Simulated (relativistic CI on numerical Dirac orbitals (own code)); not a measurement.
**What each ingredient does to the levels of Bh XXXI**

Base calculation: Dirac-Coulomb-Breit CI, orbitals from a KLI potential per configuration, QED by a radiative potential, unscaled Slater integrals.

Configurations in the expansion (outside the closed core [Kr] 4d10 4f14): 5s²5p⁶5d⁹, 5s²5p⁶5d⁸5f, 5s²5p⁵5d¹⁰, 5s²5p⁶5d⁸6s, 5s²5p⁶5d⁸5g, 5s²5p⁵5d⁹5f, 5s5p⁶5d¹⁰, 5s²5p⁶5d⁸6p, 5s²5p⁶5d⁷5f6s, 5s²5p⁵5d⁹5g, 5s5p⁶5d⁹5f, 5s²5p⁶5d⁷6s6p, 5s²5p⁶5d⁸6d, 5s²5p⁵5d⁹6s, 5s²5p⁶5d⁷6s², 5s²5p⁶5d⁶5f6s², 5s²5p⁶5d⁶5g6s², 5s²5p⁵5d⁷5f6s². Double excitations out of closed p, d and f shells are left out; levels of such configurations are missing from the list, as are those of other unlisted configurations, and high levels can miss mixing partners.

Variants: (1) Breit term removed; (2) one mean potential for all configurations. Shifts of the energy above 5s²5p⁶5d⁹ ²D5/2, in cm⁻¹, for the lowest level and the first level of each name with at least 55 % of one term (blank where a level changes its place among those of its configuration and J or its character, or is not in the variant):

```csv
Level,Base,Δ(1),Δ(2)
5s²5p⁶5d⁹ ²D5/2,0,0,0
5s²5p⁶5d⁹ ²D3/2,223545,+3366,-49
5s²5p⁶5d⁸5f ⁴I°15/2,1487249,+4907,-1540
5s²5p⁶5d⁸5f ⁴H°13/2,1500226,+4762,-1538
5s²5p⁶5d⁸6s ⁴F9/2,1622257,-2134,-2504
5s²5p⁶5d⁸5f ⁴F°3/2,1633975,+6008,-1524
5s²5p⁶5d⁸6s ²F7/2,1639570,-2151,-2424
5s²5p⁶5d⁸5f ⁴I°11/2,1664321,+6558,-1529
5s²5p⁶5d⁸5f ²K°13/2,1680201,+6870,-1532
5s²5p⁶5d⁸5f ²K°15/2,1730392,+8496,-1527
5s²5p⁶5d⁸5f ²I°11/2,1733355,+6743,-1531
```

At this charge energies of transitions that change n are usually good to better than 1 %, and those within a shell (Δn = 0) to a few per cent.

Ionisation energy from the two ground configurations alone: base 969.679 eV; Breit term removed 970.182 eV. The NIST ASD value (theoretical) is 969 eV.

LS names give the leading component of a level, which can be under half, so a name can repeat, a term be missing and a line seem to break the LS rules.

Time and hardware: 3 timed runs behind this took 2.9 to 4.4 s of wall time each, on one thread of Arm Neoverse N1. The hosts were shared with other jobs.
